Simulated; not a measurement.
Reactions of `CN(C)BS`.

Program: an electronic-structure code. Geometries: PBE0-D4/def2-TZVP. ΔE: electronic, gas phase. CCSD(T)/CBS adds triple-zeta CCSD(T) − MP2 to the extrapolated MP2 energy (def2 sets, frozen cores). This one scheme is used for every species, atoms too. For atomizations the MP2-based limit and the directly extrapolated one differ by several kJ/mol either way, and by 10 to 25 for some Ge, Se and Sn compounds, so smaller differences from it don't rank the levels. DFT in def2-TZVPP. Open shells (•) are unrestricted, without spin–orbit coupling. Spin–orbit coupling would lower the free atoms: a little for B, C, S. For Ge outer-core shells are correlated without core-valence functions, so the limit isn't a true one: a few kJ/mol of doubt a bond, and 10 to 20 or more in all where bonds break to atoms. Scalar relativity is left out up to krypton. Each species was taken in one conformer, which may not be the lowest.

```tsv
reaction	ωB97M-V (eV)	CCSD(T)/CBS(def2) (eV)
`CN(C)BS` + `FB[SiH2][SiH3]` → `[SiH3][SiH2]BS` + `CN(C)BF`	-0.49	-0.49
`CN(C)BS` + `F[SiH](F)[GeH3]` → `CN(C)BF` + `F[SiH](S)[GeH3]`	0.01	0.06
`CN(C)BS` + H–F → `CN(C)BF` + H₂S	-0.82	-0.72
`CN(C)BS` → B• + 2 C• + 8 H• + N• + S•	50.70	50.31
`CN(C)BS` + `F[CH]1[NH][AlH]1` → `BN(C)C` + `F[C]1(S)[NH][AlH]1`	0.92	0.93
`CN(C)BS` + `[NH2][ZnH]` → `C[NH][ZnH]` + `CNBS`	0.21	0.24
```

Largest T1 diagnostic: 0.016, for `[NH2][ZnH]`.

Wall times of runs on species here (2 to 13 atoms): PBE0-D4/def2-TZVPP single point (14 runs), 0.15 to 6 s each; wB97M-V/def2-TZVPP single point (14 runs), 0.55 to 23 s each; PBE0-D4/def2-TZVP relaxation (14 runs), 0.6 to 48 s each; CCSD(T)/def2-TZVPP single point (12 runs), 0.25 s to 3.8 min each. They ran on 2 to 4 threads of various Arm Neoverse and Intel Xeon processors (where recorded). Some hosts were shared with other jobs. The program was a development build.
